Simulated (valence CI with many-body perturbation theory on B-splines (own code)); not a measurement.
**E1 transitions of Bh⁴⁺**

Calculated by configuration interaction combined with many-body perturbation theory (CI+MBPT): three valence electrons over a frozen Dirac-Fock core [Rn] 5f14, radial functions for each j: 9 s, 9 p, 10 d, 8 f, 5 g, 3 h, 1 i, with the one-electron correlation potential Σ1, the two-electron term Σ2, the three-electron term Σ3, Breit, model QED; selected CI, second order for the rest, scaled by the run's own slope (own B-spline code, finite nucleus).

No measured spectrum was set against this ion. As an estimate, terms of the open shell hold to 2 to 4 % of their energy, and close levels can change places; different configurations can be misplaced against each other by 1,000 to 8,000 cm⁻¹. Core correlation moves these levels by up to 17000 cm⁻¹, and in measured spectra 5 to 20 % of such shifts remained as error; rates that hang on mixing are uncertain with them.

Lines 151 to 200 of 209 in falling wavelength, among levels below 145030 cm⁻¹, chosen from the strongest by gf and those to the six lowest levels. Wavelengths and rates use the calculated energies, so an error of 2000 cm⁻¹ moves a line at 93.45 nm by 1.9 % and its rate by three times that or more. Electric multipoles are in the length gauge, E1 and E2 with the static RPA response of the core. Weak lines are less certain than strong ones. Lines between different terms over intervals too small for the method are left out, as are lines whose strength nearly cancels. Where a level lies close to another of its J and parity, the split of strength between their lines is uncertain. The highest levels of a list are the least certain.

Levels are named by their leading jj configuration (3d3/2^4 stands for four electrons in 3d with j = 3/2), which in mixed levels can hold well under half, so a name can repeat and another be missing. Letters in brackets count levels of one name in rising energy.

| λ vac (nm) | Upper | Lower | A (s⁻¹) | S (a.u.) with core polarisation | S without |
| --- | --- | --- | --- | --- | --- |
| 93.45 | (6d3/2 6d5/2 7p1/2) J=5/2 [a] | (6d3/2^3) J=3/2 | 8.16e+06 | 1.97e-02 | 2.62e-02 |
| 93.05 | (6d3/2^2 7p3/2) J=3/2 | (6d3/2^2 7s) J=5/2 | 8.78e+08 | 1.40e+00 | 1.86e+00 |
| 92.77 | (6d5/2 7s 7p1/2) J=5/2 | (6d3/2^2 6d5/2) J=5/2 [b] | 9.62e+07 | 2.27e-01 | 3.12e-01 |
| 92.21 | (6d3/2 7s 7p1/2) J=5/2 | (6d3/2^2 6d5/2) J=3/2 | 2.51e+06 | 5.82e-03 | 9.82e-03 |
| 91.97 | (6d3/2^2 7p3/2) J=5/2 | (6d3/2^2 7s) J=5/2 | 2.64e+09 | 6.08e+00 | 7.89e+00 |
| 91.96 | (6d3/2 7s 7p1/2) J=1/2 | (6d3/2^2 6d5/2) J=3/2 | 1.68e+08 | 1.29e-01 | 1.64e-01 |
| 91.88 | (6d3/2^2 7p3/2) J=7/2 | (6d3/2^2 7s) J=5/2 | 2.14e+09 | 6.56e+00 | 8.38e+00 |
| 91.81 | (6d5/2 7s 7p1/2) J=5/2 | (6d3/2 6d5/2^2) J=7/2 [a] | 9.61e+07 | 2.20e-01 | 2.85e-01 |
| 91.62 | (6d3/2 7s 7p1/2) J=3/2 [b] | (6d3/2^2 6d5/2) J=1/2 | 1.90e+07 | 2.88e-02 | 3.38e-02 |
| 91.27 | (6d3/2^2 7p3/2) J=3/2 | (6d3/2^2 7s) J=3/2 | 2.15e+09 | 3.23e+00 | 4.25e+00 |
| 90.57 | (6d5/2 7s 7p1/2) J=7/2 | (6d3/2 6d5/2^2) J=9/2 | 1.93e+08 | 5.65e-01 | 7.17e-01 |
| 90.23 | (6d3/2^2 7p3/2) J=5/2 | (6d3/2^2 7s) J=3/2 | 1.70e+09 | 3.69e+00 | 4.75e+00 |
| 89.97 | (6d5/2^2 7p1/2) J=7/2 | (6d3/2^2 6d5/2) J=9/2 | 2.21e+07 | 6.34e-02 | 7.55e-02 |
| 89.84 | (6d3/2 6d5/2 7p1/2) J=3/2 [a] | (6d3/2^3) J=3/2 | 7.75e+06 | 1.11e-02 | 1.49e-02 |
| 89.65 | (6d3/2 7s 7p1/2) J=3/2 [b] | (6d3/2^2 6d5/2) J=3/2 | 1.62e+08 | 2.30e-01 | 2.90e-01 |
| 89.13 | (6d3/2^2 7p3/2) J=1/2 | (6d3/2^2 7s) J=3/2 | 5.66e+09 | 3.96e+00 | 5.14e+00 |
| 89.05 | (6d3/2 7s 7p1/2) J=5/2 | (6d3/2^2 6d5/2) J=5/2 [a] | 3.85e+06 | 8.06e-03 | 1.33e-02 |
| 88.70 | (6d5/2^2 7p1/2) J=9/2 | (6d3/2^2 6d5/2) J=9/2 | 8.39e+07 | 2.89e-01 | 4.01e-01 |
| 88.50 | (6d5/2^2 7p1/2) J=7/2 | (6d3/2^2 6d5/2) J=7/2 | 1.58e+07 | 4.31e-02 | 5.54e-02 |
| 87.84 | (6d3/2^2 7p3/2) J=7/2 | (6d3/2^2 6d5/2) J=9/2 | 2.33e+09 | 6.23e+00 | 7.60e+00 |
| 87.83 | (6d3/2^2 7p3/2) J=3/2 | (6d3/2^2 6d5/2) J=1/2 | 3.01e+08 | 4.03e-01 | 5.00e-01 |
| 87.55 | (6d3/2 6d5/2 7p1/2) J=5/2 [b] | (6d3/2^3) J=3/2 | 1.00e+08 | 1.99e-01 | 2.82e-01 |
| 87.27 | (6d5/2^2 7p1/2) J=9/2 | (6d3/2^2 6d5/2) J=7/2 | 7.22e+07 | 2.37e-01 | 3.31e-01 |
| 87.24 | (6d3/2 6d5/2 7p1/2) J=1/2 | (6d3/2^3) J=3/2 | 6.43e+07 | 4.21e-02 | 5.73e-02 |
| 86.66 | (6d3/2 7s 7p1/2) J=3/2 [b] | (6d3/2^2 6d5/2) J=5/2 [a] | 9.01e+07 | 1.16e-01 | 1.40e-01 |
| 86.52 | (6d3/2^2 7p3/2) J=5/2 | (6d3/2^2 6d5/2) J=7/2 | 1.55e+09 | 2.97e+00 | 3.58e+00 |
| 86.44 | (6d3/2^2 7p3/2) J=7/2 | (6d3/2^2 6d5/2) J=7/2 | 4.57e+08 | 1.17e+00 | 1.39e+00 |
| 86.14 | (6d5/2^2 7p1/2) J=3/2 | (6d3/2^2 6d5/2) J=1/2 | 1.50e+07 | 1.89e-02 | 2.53e-02 |
| 86.12 | (6d5/2^2 7p1/2) J=5/2 | (6d3/2^2 6d5/2) J=7/2 | 1.16e+07 | 2.20e-02 | 2.44e-02 |
| 86.01 | (6d3/2^2 7p3/2) J=3/2 | (6d3/2^2 6d5/2) J=3/2 | 1.57e+09 | 1.97e+00 | 2.41e+00 |
| 85.85 | (6d3/2^2 7p3/2) J=1/2 | (6d3/2^2 6d5/2) J=1/2 | 7.72e+08 | 4.82e-01 | 5.59e-01 |
| 85.09 | (6d3/2^2 7p3/2) J=5/2 | (6d3/2^2 6d5/2) J=3/2 | 1.04e+06 | 1.89e-03 | 6.13e-04 |
| 84.71 | (6d5/2^2 7p1/2) J=5/2 | (6d3/2^2 6d5/2) J=3/2 | 3.05e+07 | 5.49e-02 | 7.68e-02 |
| 84.50 | (6d3/2 7s 7p1/2) J=3/2 [a] | (6d3/2^3) J=3/2 | 1.85e+07 | 2.20e-02 | 2.60e-02 |
| 84.39 | (6d5/2^2 7p1/2) J=3/2 | (6d3/2^2 6d5/2) J=3/2 | 1.34e+06 | 1.59e-03 | 1.14e-03 |
| 84.18 | (6d5/2^2 7p1/2) J=7/2 | (6d3/2^2 6d5/2) J=5/2 [a] | 3.39e+07 | 7.98e-02 | 1.06e-01 |
| 84.16 | (6d3/2 6d5/2 7p1/2) J=3/2 [b] | (6d3/2^3) J=3/2 | 9.94e+07 | 1.17e-01 | 1.62e-01 |
| 84.11 | (6d3/2^2 7p3/2) J=1/2 | (6d3/2^2 6d5/2) J=3/2 | 7.57e+07 | 4.45e-02 | 4.11e-02 |
| 84.07 | (6d5/2 7s 7p1/2) J=7/2 | (6d3/2^2 7s) J=5/2 | 1.49e+08 | 3.50e-01 | 4.76e-01 |
| 83.26 | (6d3/2^2 7p3/2) J=3/2 | (6d3/2^2 6d5/2) J=5/2 [a] | 1.61e+09 | 1.83e+00 | 2.21e+00 |
| 82.39 | (6d3/2^2 7p3/2) J=5/2 | (6d3/2^2 6d5/2) J=5/2 [a] | 3.51e+08 | 5.81e-01 | 6.65e-01 |
| 82.32 | (6d3/2^2 7p3/2) J=7/2 | (6d3/2^2 6d5/2) J=5/2 [a] | 3.29e+07 | 7.24e-02 | 8.60e-02 |
| 82.25 | (6d5/2 7s 7p1/2) J=5/2 | (6d3/2^2 6d5/2) J=7/2 | 7.69e+07 | 1.27e-01 | 1.59e-01 |
| 82.03 | (6d5/2^2 7p1/2) J=5/2 | (6d3/2^2 6d5/2) J=5/2 [a] | 7.15e+07 | 1.17e-01 | 1.56e-01 |
| 81.74 | (6d5/2^2 7p1/2) J=3/2 | (6d3/2^2 6d5/2) J=5/2 [a] | 1.51e+06 | 1.63e-03 | 1.66e-03 |
| 80.95 | (6d5/2 7s 7p1/2) J=5/2 | (6d3/2^2 6d5/2) J=3/2 | 5.73e+06 | 9.00e-03 | 1.12e-02 |
| 80.68 | (6d5/2 7s 7p1/2) J=7/2 | (6d3/2^2 6d5/2) J=9/2 | 1.72e+08 | 3.57e-01 | 4.31e-01 |
| 80.41 | (6d3/2 7s 7p1/2) J=5/2 | (6d3/2^3) J=3/2 | 5.83e+05 | 8.97e-04 | 1.42e-03 |
| 80.22 | (6d3/2 7s 7p1/2) J=1/2 | (6d3/2^3) J=3/2 | 5.36e+08 | 2.73e-01 | 3.52e-01 |
| 79.49 | (6d5/2 7s 7p1/2) J=7/2 | (6d3/2^2 6d5/2) J=7/2 | 1.13e+08 | 2.23e-01 | 2.89e-01 |

Run time: the run behind this needed 3.7 min on one thread of Intel Xeon at 2.3 GHz. The host was shared, so the time is rough.
